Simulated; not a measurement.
A set of 12 reactions (group exchange), with CCSD(T)/CBS values in kJ/mol:

| reaction | ΔE |
| --- | --- |
| `BCSBO` + `F[SiH2][SiH3]` → `OB[SiH2][SiH2]F` + `BCS` | 118.6 |
| `O[SiH2][Se][SiH3]` + CH₄ → `C[Se][SiH2]O` + SiH₄ | 124.8 |
| `[Cl][Cd][Cl]` + CH₄ → `[CH3][Cd][Cl]` + HCl | 129.4 |
| `N[SiH2]BF` + `N[SiH](Cl)Cl` → `N[SiH2][Si](N)(Cl)Cl` + `BF` | -29.8 |
| `[SiH3][O][Cd][O][SiH3]` + `N=C(N)N` → `[NH2][Cd][O][SiH3]` + `N=C(N)O[SiH3]` | 42.2 |
| `NC(N)=C[SiH3]` + `N=C(O)O` → `N=C(O)[SiH3]` + `NC(N)=CO` | 91.6 |
| `[F][In]([F])[F]` + `CCC(=N)N` → `C[CH2][In]([F])[F]` + `N=C(N)F` | 49.6 |
| `C[O][AlH][GeH3]` + `C#CO` → `OC#[C][GeH3]` + `C[O][AlH2]` | 9.7 |
| `O[SiH](F)[SiH2]I` + `FCC1CO1` → `FC[SiH2]I` + `O[Si@@H](F)[C@@H]1CO1` | -4.8 |
| `C=C[SiH2]CN` + `COC=O` → `NC[SiH3]` + `C=CC(=O)OC` | -0.5 |
| `O[SiH2]CBr` + BH₃ → `B[SiH2]CBr` + H₂O | 109.9 |
| `CB(C)BN` + `NC(S)CS` → `NBC(N)S` + `CB(C)CS` | -70.0 |

Calculated with an electronic-structure code (gas phase, PBE0-D4/def2-TZVP geometries, no zero-point term in ΔE). CBS: MP2 limit from def2 TZ/QZ plus the TZ coupled-cluster correction, frozen cores. This one scheme is used for every species. Functionals use def2-TZVPP. Elements past krypton have def2 core potentials. For Br, Cd, Ge, I, In, Se outer-core shells are correlated without core-valence functions, which leaves a few kJ/mol of doubt a bond. Scalar relativity is left out up to krypton. One conformer a species, not always the lowest. Close contacts that the SMILES don't draw, and that count in the energies: S···B 2.14 Å in `BCSBO`; S···B 2.35 Å in `CB(C)CS`.

Give the mean, mean absolute and largest difference (level minus CCSD(T)/CBS, kJ/mol) for: PBE-D4, r2SCAN-D4, ωB97X-V, ωB97M-V, r2SCAN, PBE0, MP2/def2-TZVPP, SCS-MP2/def2-TZVPP, CCSD/def2-TZVPP, CCSD(T)/def2-TZVPP, HF/def2-QZVPP, SCS-MP2/def2-QZVPP, HF/CBS(def2), CCSD/CBS(def2). (An estimate is asked.)

Computed: 
```tsv
level	mean	mean absolute	largest
PBE-D4	-3.1	8.1	-18.2
r2SCAN-D4	0.2	5.3	17.1
ωB97X-V	-0.3	3.9	7.7
ωB97M-V	-1.0	3.6	-9.8
r2SCAN	0.3	5.4	16.6
PBE0	-0.5	5.9	-18.2
MP2/def2-TZVPP	-1.4	7.6	-16.2
SCS-MP2/def2-TZVPP	-1.5	5.5	-15.3
CCSD/def2-TZVPP	-1.5	3.9	-6.9
CCSD(T)/def2-TZVPP	-2.2	3.3	-10.3
HF/def2-QZVPP	6.1	15.6	38.8
SCS-MP2/def2-QZVPP	0.0	4.2	-12.7
HF/CBS(def2)	6.1	15.7	39.1
CCSD/CBS(def2)	0.7	2.1	-6.9
```

The largest T1 diagnostic in the set is 0.018, for `[F][In]([F])[F]` (customary mark 0.02).

CCSD(T)/CBS is a level of theory with its own doubt, and the functionals carry their triple-zeta basis error, so these figures describe this set and don't rank the functionals.

Wall-clock times of runs on species here (2 to 14 atoms): PBE-D4/def2-TZVPP single point (47 runs), 0.25 to 10 s each on 2 to 4 threads, plus one NVIDIA H100 GPU for 2 of the runs; CCSD(T)/def2-QZVPP single point (7 runs), 0.95 to 33 s each on 2 to 4 threads; MP2/def2-QZVPP single point (40 runs), 3.8 to 72 s each on 2 to 4 threads, plus one NVIDIA H100 GPU for 2 of the runs; CCSD(T)/def2-TZVPP single point (47 runs), 0.25 s to 6.9 min each on 2 to 4 threads, plus one NVIDIA H100 GPU for 3 of the runs. They ran on various AMD EPYC, Arm Neoverse and Intel Xeon processors (where recorded). Some hosts and some GPUs were shared, so the times are rough. The program was a development build.
